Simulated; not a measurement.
Results of a calculation; reference values are marked as such.
All-electron atom: the berkelium ion Bk+ in [Xe] 4f14 5d10 5f9 6s1 6p6 7s1 6d1 (not the ground configuration).

Code: a radial shooting solver on a logarithmic mesh with Libxc functionals. Model: Dirac Kohn-Sham, OLYP, spin-unpolarised, spherical densities, finite nucleus; open shells fill j = l - 1/2 first; Fermi nuclear charge, rms radius 5.82 fm (estimated from 0.836 A^(1/3) + 0.57 fm).

Energy parts (hartree):
part                       energy
total                 -32207.0481
kinetic                40603.9632
electron-nucleus      -84172.6779
Hartree                11900.4224
exchange-correlation    -538.7558

Orbitals (lengths in bohr, moments of r in powers of bohr; r(max) is where P^2 peaks; r(90%) holds 90 % of the orbital's charge):
| orbital | occ. | eigenvalue (hartree) | <r^2> | r(90%) | <r> | r(max) | small-component weight |
|---|---|---|---|---|---|---|---|
| 1s1/2 | 2 | -4839.794 | 0.0002250 | 0.0235 | 0.01261 | 0.007363 | 1.44e-01 |
| 2s1/2 | 2 | -923.2317 | 0.003282 | 0.0827 | 0.05203 | 0.04472 | 3.44e-02 |
| 2p1/2 | 2 | -893.1355 | 0.002229 | 0.0712 | 0.04177 | 0.03138 | 3.46e-02 |
| 2p3/2 | 4 | -709.5805 | 0.003387 | 0.0857 | 0.05270 | 0.04098 | 2.86e-02 |
| 3s1/2 | 2 | -237.2873 | 0.02127 | 0.201 | 0.1358 | 0.1266 | 1.19e-02 |
| 3p1/2 | 2 | -223.2848 | 0.01897 | 0.193 | 0.1271 | 0.1167 | 1.19e-02 |
| 3p3/2 | 4 | -180.3940 | 0.02502 | 0.220 | 0.1466 | 0.1356 | 1.01e-02 |
| 3d3/2 | 4 | -158.1961 | 0.01863 | 0.196 | 0.1260 | 0.1038 | 9.99e-03 |
| 3d5/2 | 6 | -149.7573 | 0.02023 | 0.203 | 0.1317 | 0.1088 | 9.56e-03 |
| 4s1/2 | 2 | -62.54271 | 0.09748 | 0.421 | 0.2936 | 0.2809 | 4.41e-03 |
| 4p1/2 | 2 | -56.07439 | 0.09644 | 0.422 | 0.2908 | 0.2761 | 4.31e-03 |
| 4p3/2 | 4 | -44.58412 | 0.1227 | 0.474 | 0.3287 | 0.3123 | 3.63e-03 |
| 4d3/2 | 4 | -34.30005 | 0.1203 | 0.478 | 0.3232 | 0.2991 | 3.41e-03 |
| 4d5/2 | 6 | -32.22469 | 0.1284 | 0.493 | 0.3342 | 0.3093 | 3.25e-03 |
| 4f5/2 | 6 | -18.66371 | 0.1183 | 0.491 | 0.3186 | 0.2595 | 2.91e-03 |
| 4f7/2 | 8 | -18.09833 | 0.1221 | 0.498 | 0.3239 | 0.2639 | 2.85e-03 |
| 5s1/2 | 2 | -14.45134 | 0.4050 | 0.849 | 0.6017 | 0.5752 | 1.49e-03 |
| 5p1/2 | 2 | -11.82729 | 0.4341 | 0.884 | 0.6215 | 0.5883 | 1.39e-03 |
| 5p3/2 | 4 | -8.93379 | 0.5531 | 0.998 | 0.7019 | 0.6614 | 1.14e-03 |
| 5d3/2 | 4 | -5.07880 | 0.6791 | 1.12 | 0.7732 | 0.7047 | 9.34e-04 |
| 5d5/2 | 6 | -4.64750 | 0.7289 | 1.16 | 0.8010 | 0.7280 | 8.78e-04 |
| 6s1/2 | 1 | -2.34092 | 1.956 | 1.88 | 1.323 | 1.211 | 3.64e-04 |
| 6p1/2 | 2 | -1.56228 | 2.433 | 2.12 | 1.471 | 1.314 | 2.93e-04 |
| 6p3/2 | 4 | -1.09730 | 3.346 | 2.49 | 1.723 | 1.519 | 2.12e-04 |
| 5f5/2 | 6 | -0.51819 | 1.693 | 1.88 | 1.175 | 0.8854 | 4.46e-04 |
| 5f7/2 | 3 | -0.46198 | 1.817 | 1.96 | 1.213 | 0.9035 | 4.23e-04 |
| 7s1/2 | 1 | -0.35106 | 14.25 | 5.19 | 3.554 | 3.068 | 4.87e-05 |
| 6d3/2 | 1 | -0.29057 | 8.682 | 4.23 | 2.708 | 2.072 | 8.37e-05 |
| 6d5/2 | 0 | -0.26345 | 9.959 | 4.55 | 2.896 | 2.191 | 7.28e-05 |
| 7p1/2 | 0 | -0.22329 | 23.36 | 6.72 | 4.542 | 3.812 | 2.79e-05 |
| 7p3/2 | 0 | -0.18746 | 31.50 | 7.70 | 5.298 | 4.589 | 2.00e-05 |

The highest occupied level is 6d3/2 at -7.907 eV. The electron density at the nucleus is 9.456e+06 e/bohr^3. Summed over all electrons, <r^2> = 73.94 bohr^2, which gives a Langevin (diamagnetic) susceptibility term of -58.6 x 10^-6 cm^3/mol.

Timing: the run behind this took 0.26 s of wall time on one thread (processor not recorded).
